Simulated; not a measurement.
**Molecular dynamics of BClH₃OSi, charge +1**

Input file:

```yaml
crystal:
  periodic: [false, false, false]
  atoms:
    - { symbol: O, position_ang: [-0.1394, -1.560619, -0.295742] }
    - { symbol: B, position_ang: [-0.474814, -0.337001, -0.69675] }
    - { symbol: Si, position_ang: [0.341466, 1.127881, 0.57428] }
    - { symbol: Cl, position_ang: [1.58132, 0.516859, 2.170597] }
    - { symbol: H, position_ang: [-0.400149, -2.399085, -0.725497] }
    - { symbol: H, position_ang: [-1.129144, 0.031246, -1.610551] }
    - { symbol: H, position_ang: [0.22072, 2.620729, 0.583674] }
total_charge: 1
basis:
  gaussian: { orbitals: "6-31G" }
hamiltonian:
  xc: b3lyp
md:
  timestep: 0.5
  n_steps: 266
  ensemble: nve
  temperature: 700.0
  initial_velocities: maxwell_boltzmann
  seed: 726192
scf:
  lower_state_search: "off"
```

Launched with:

```bash
$ dft run input.yaml --threads 1 --pin off --max-ram 2048MiB --backend cpu --events-out ev --progress --plain --runs-dir out
```

It starts from a relaxed structure.

Output, in part (one step line in 5, the closing report, with atoms numbered from 0; the dipole of an ion depends on the origin):

```
md step     0: t =     0.00 fs  T =   700.0 K  F+E_penalty+E_count = -23163.59882395 eV  E_kin = 0.452410 eV  conserved = -23163.14641396 eV  (14 SCF iters)
md step     5: t =     2.50 fs  T =   477.4 K  F+E_penalty+E_count = -23163.45408067 eV  E_kin = 0.308511 eV  conserved = -23163.14556928 eV  (20 SCF iters)
md step    10: t =     5.00 fs  T =   251.2 K  F+E_penalty+E_count = -23163.30733314 eV  E_kin = 0.162359 eV  conserved = -23163.14497453 eV  (15 SCF iters)
md step    15: t =     7.50 fs  T =   324.9 K  F+E_penalty+E_count = -23163.35562537 eV  E_kin = 0.209989 eV  conserved = -23163.14563612 eV  (21 SCF iters)
md step    20: t =    10.00 fs  T =   450.1 K  F+E_penalty+E_count = -23163.43678109 eV  E_kin = 0.290915 eV  conserved = -23163.14586582 eV  (21 SCF iters)
md step    25: t =    12.50 fs  T =   401.9 K  F+E_penalty+E_count = -23163.40560770 eV  E_kin = 0.259716 eV  conserved = -23163.14589131 eV  (21 SCF iters)
md step    30: t =    15.00 fs  T =   177.5 K  F+E_penalty+E_count = -23163.25963745 eV  E_kin = 0.114719 eV  conserved = -23163.14491828 eV  (15 SCF iters)
md step    35: t =    17.50 fs  T =   210.9 K  F+E_penalty+E_count = -23163.28172704 eV  E_kin = 0.136308 eV  conserved = -23163.14541860 eV  (15 SCF iters)
md step    40: t =    20.00 fs  T =   314.3 K  F+E_penalty+E_count = -23163.34857833 eV  E_kin = 0.203115 eV  conserved = -23163.14546304 eV  (15 SCF iters)
md step    45: t =    22.50 fs  T =   455.7 K  F+E_penalty+E_count = -23163.44027386 eV  E_kin = 0.294541 eV  conserved = -23163.14573296 eV  (21 SCF iters)
md step    50: t =    25.00 fs  T =   481.4 K  F+E_penalty+E_count = -23163.45718654 eV  E_kin = 0.311141 eV  conserved = -23163.14604523 eV  (21 SCF iters)
md step    55: t =    27.50 fs  T =   282.2 K  F+E_penalty+E_count = -23163.32736263 eV  E_kin = 0.182379 eV  conserved = -23163.14498376 eV  (15 SCF iters)
md step    60: t =    30.00 fs  T =   333.8 K  F+E_penalty+E_count = -23163.36134633 eV  E_kin = 0.215727 eV  conserved = -23163.14561982 eV  (21 SCF iters)
md step    65: t =    32.50 fs  T =   430.1 K  F+E_penalty+E_count = -23163.42335497 eV  E_kin = 0.277954 eV  conserved = -23163.14540145 eV  (21 SCF iters)
md step    70: t =    35.00 fs  T =   536.8 K  F+E_penalty+E_count = -23163.49318566 eV  E_kin = 0.346949 eV  conserved = -23163.14623638 eV  (21 SCF iters)
md step    75: t =    37.50 fs  T =   370.1 K  F+E_penalty+E_count = -23163.38465496 eV  E_kin = 0.239186 eV  conserved = -23163.14546864 eV  (21 SCF iters)
md step    80: t =    40.00 fs  T =   189.9 K  F+E_penalty+E_count = -23163.26772084 eV  E_kin = 0.122747 eV  conserved = -23163.14497344 eV  (14 SCF iters)
md step    85: t =    42.50 fs  T =   255.8 K  F+E_penalty+E_count = -23163.31098720 eV  E_kin = 0.165312 eV  conserved = -23163.14567533 eV  (15 SCF iters)
md step    90: t =    45.00 fs  T =   324.9 K  F+E_penalty+E_count = -23163.35512621 eV  E_kin = 0.210005 eV  conserved = -23163.14512145 eV  (21 SCF iters)
md step    95: t =    47.50 fs  T =   476.3 K  F+E_penalty+E_count = -23163.45416380 eV  E_kin = 0.307827 eV  conserved = -23163.14633640 eV  (21 SCF iters)
md step   100: t =    50.00 fs  T =   312.8 K  F+E_penalty+E_count = -23163.34751758 eV  E_kin = 0.202132 eV  conserved = -23163.14538579 eV  (21 SCF iters)
md step   105: t =    52.50 fs  T =   220.9 K  F+E_penalty+E_count = -23163.28781785 eV  E_kin = 0.142742 eV  conserved = -23163.14507547 eV  (14 SCF iters)
md step   110: t =    55.00 fs  T =   354.3 K  F+E_penalty+E_count = -23163.37485200 eV  E_kin = 0.228999 eV  conserved = -23163.14585255 eV  (21 SCF iters)
md step   115: t =    57.50 fs  T =   502.4 K  F+E_penalty+E_count = -23163.47024857 eV  E_kin = 0.324728 eV  conserved = -23163.14552048 eV  (21 SCF iters)
md step   120: t =    60.00 fs  T =   603.2 K  F+E_penalty+E_count = -23163.53629720 eV  E_kin = 0.389874 eV  conserved = -23163.14642357 eV  (21 SCF iters)
md step   125: t =    62.50 fs  T =   325.3 K  F+E_penalty+E_count = -23163.35529939 eV  E_kin = 0.210257 eV  conserved = -23163.14504241 eV  (21 SCF iters)
md step   130: t =    65.00 fs  T =   271.0 K  F+E_penalty+E_count = -23163.32066828 eV  E_kin = 0.175178 eV  conserved = -23163.14549046 eV  (15 SCF iters)
md step   135: t =    67.50 fs  T =   242.1 K  F+E_penalty+E_count = -23163.30243928 eV  E_kin = 0.156490 eV  conserved = -23163.14594938 eV  (21 SCF iters)
md step   140: t =    70.00 fs  T =   236.8 K  F+E_penalty+E_count = -23163.29815240 eV  E_kin = 0.153028 eV  conserved = -23163.14512479 eV  (21 SCF iters)
md step   145: t =    72.50 fs  T =   413.5 K  F+E_penalty+E_count = -23163.41381422 eV  E_kin = 0.267248 eV  conserved = -23163.14656644 eV  (21 SCF iters)
md step   150: t =    75.00 fs  T =   205.8 K  F+E_penalty+E_count = -23163.27800086 eV  E_kin = 0.133008 eV  conserved = -23163.14499307 eV  (21 SCF iters)
md step   155: t =    77.50 fs  T =   281.0 K  F+E_penalty+E_count = -23163.32724604 eV  E_kin = 0.181624 eV  conserved = -23163.14562159 eV  (21 SCF iters)
md step   160: t =    80.00 fs  T =   359.6 K  F+E_penalty+E_count = -23163.37840818 eV  E_kin = 0.232406 eV  conserved = -23163.14600262 eV  (21 SCF iters)
md step   165: t =    82.50 fs  T =   429.1 K  F+E_penalty+E_count = -23163.42323375 eV  E_kin = 0.277337 eV  conserved = -23163.14589637 eV  (21 SCF iters)
md step   170: t =    85.00 fs  T =   446.6 K  F+E_penalty+E_count = -23163.43476156 eV  E_kin = 0.288611 eV  conserved = -23163.14615044 eV  (21 SCF iters)
md step   175: t =    87.50 fs  T =   193.0 K  F+E_penalty+E_count = -23163.26952059 eV  E_kin = 0.124754 eV  conserved = -23163.14476667 eV  (14 SCF iters)
md step   180: t =    90.00 fs  T =   295.3 K  F+E_penalty+E_count = -23163.33665917 eV  E_kin = 0.190845 eV  conserved = -23163.14581394 eV  (15 SCF iters)
md step   185: t =    92.50 fs  T =   316.3 K  F+E_penalty+E_count = -23163.34994966 eV  E_kin = 0.204424 eV  conserved = -23163.14552545 eV  (15 SCF iters)
md step   190: t =    95.00 fs  T =   460.6 K  F+E_penalty+E_count = -23163.44370170 eV  E_kin = 0.297685 eV  conserved = -23163.14601684 eV  (21 SCF iters)
md step   195: t =    97.50 fs  T =   508.6 K  F+E_penalty+E_count = -23163.47502564 eV  E_kin = 0.328697 eV  conserved = -23163.14632883 eV  (21 SCF iters)
md step   200: t =   100.00 fs  T =   221.8 K  F+E_penalty+E_count = -23163.28813817 eV  E_kin = 0.143340 eV  conserved = -23163.14479822 eV  (15 SCF iters)
md step   205: t =   102.50 fs  T =   288.2 K  F+E_penalty+E_count = -23163.33245489 eV  E_kin = 0.186250 eV  conserved = -23163.14620496 eV  (21 SCF iters)
md step   210: t =   105.00 fs  T =   219.0 K  F+E_penalty+E_count = -23163.28648349 eV  E_kin = 0.141567 eV  conserved = -23163.14491666 eV  (21 SCF iters)
md step   215: t =   107.50 fs  T =   418.4 K  F+E_penalty+E_count = -23163.41716168 eV  E_kin = 0.270418 eV  conserved = -23163.14674400 eV  (20 SCF iters)
md step   220: t =   110.00 fs  T =   350.6 K  F+E_penalty+E_count = -23163.37217935 eV  E_kin = 0.226605 eV  conserved = -23163.14557456 eV  (21 SCF iters)
md step   225: t =   112.50 fs  T =   228.9 K  F+E_penalty+E_count = -23163.29284817 eV  E_kin = 0.147950 eV  conserved = -23163.14489853 eV  (14 SCF iters)
md step   230: t =   115.00 fs  T =   406.3 K  F+E_penalty+E_count = -23163.40893997 eV  E_kin = 0.262579 eV  conserved = -23163.14636050 eV  (21 SCF iters)
md step   235: t =   117.50 fs  T =   338.8 K  F+E_penalty+E_count = -23163.36370932 eV  E_kin = 0.218952 eV  conserved = -23163.14475763 eV  (21 SCF iters)
md step   240: t =   120.00 fs  T =   526.7 K  F+E_penalty+E_count = -23163.48709794 eV  E_kin = 0.340385 eV  conserved = -23163.14671344 eV  (21 SCF iters)
md step   245: t =   122.50 fs  T =   398.4 K  F+E_penalty+E_count = -23163.40314100 eV  E_kin = 0.257511 eV  conserved = -23163.14563042 eV  (21 SCF iters)
md step   250: t =   125.00 fs  T =   221.8 K  F+E_penalty+E_count = -23163.28830504 eV  E_kin = 0.143372 eV  conserved = -23163.14493315 eV  (15 SCF iters)
md step   255: t =   127.50 fs  T =   324.7 K  F+E_penalty+E_count = -23163.35650397 eV  E_kin = 0.209877 eV  conserved = -23163.14662688 eV  (21 SCF iters)
md step   260: t =   130.00 fs  T =   209.9 K  F+E_penalty+E_count = -23163.28010530 eV  E_kin = 0.135627 eV  conserved = -23163.14447802 eV  (21 SCF iters)
md step   265: t =   132.50 fs  T =   411.8 K  F+E_penalty+E_count = -23163.41307467 eV  E_kin = 0.266151 eV  conserved = -23163.14692399 eV  (21 SCF iters)
md step   266: t =   133.00 fs  T =   402.1 K  F+E_penalty+E_count = -23163.40652818 eV  E_kin = 0.259852 eV  conserved = -23163.14667650 eV  (21 SCF iters)
Total energy: -23163.40675312 eV, -851.2394974562 hartree
Atom 0 at    -0.004475    -1.537539    -0.358088 Å, force     0.737326     0.120563     0.425202 eV/Å
Atom 1 at    -0.585824    -0.345386    -0.431094 Å, force    -1.135916    -1.071561    -1.315381 eV/Å
Atom 2 at     0.379459     1.200836     0.478514 Å, force     0.809641    -0.224912     1.163963 eV/Å
Atom 3 at     1.525130     0.454670     2.184837 Å, force    -0.444645     0.608170    -0.734450 eV/Å
Atom 4 at    -0.168705    -2.434715    -0.713654 Å, force    -0.302048     0.487662     0.039500 eV/Å
Atom 5 at    -1.601915    -0.131392    -1.036502 Å, force     0.268182     0.251469     0.327129 eV/Å
Atom 6 at     0.428561     2.697016     0.305836 Å, force     0.067459    -0.171391     0.094038 eV/Å
Dipole moment:    -0.600711     0.205998    -0.858369 e Å
```

All steps were run. The conserved energy stayed within 0.28 meV per atom of its start (net change -0.037 meV per atom), so the integration is sound. Over the second half the temperature averaged 0.47 of the 700 K drawn at the start: a run that starts near a minimum puts about half its kinetic energy into the potential. A run of 0.13 ps of so small a system gives no equilibrium averages. Limits of this set-up: no polarisation functions.

The same pairs are bonded in the first frame and the last. Pairs count as bonded within 1.25 times the sum of covalent radii (0.12 Å more for H–H).

Last frame:

```xyz
7
Properties=species:S:1:pos:R:3
O -0.004 -1.538 -0.358
B -0.586 -0.345 -0.431
Si 0.380 1.201 0.478
Cl 1.525 0.455 2.185
H -0.169 -2.435 -0.714
H -1.602 -0.131 -1.036
H 0.429 2.697 0.306
```

The run took 6.4 min on 1 thread of Arm Neoverse V2, with other jobs on the host, peak memory 0.093 GiB.
